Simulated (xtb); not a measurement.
A geometry relaxed with xtb with GFN2-xTB, charge 0, multiplicity 1:

```xyz
7

C     -1.0316    -0.4972     0.4982
Si     0.0871     0.5847    -0.2998
O      1.6631     0.2706    -0.5524
H     -0.7324    -1.4596     0.8793
H     -2.0661    -0.2507     0.6462
H      0.0101     1.8950    -0.8997
H      2.0697    -0.5428    -0.2717
```

### Question
Write the SMILES and the bond lengths and angles.

### Answer
`C=[SiH]O`
Bond lengths (Å): C1–Si2 1.749, C1–H4 1.077, C1–H5 1.074, Si2–O3 1.627, Si2–H6 1.443, O3–H7 0.952. Angles (°): Si2–C1–H4 122.4, Si2–C1–H5 122.5, H4–C1–H5 115.1, C1–Si2–O3 124.8, C1–Si2–H6 135.8, O3–Si2–H6 99.3, Si2–O3–H7 122.2.
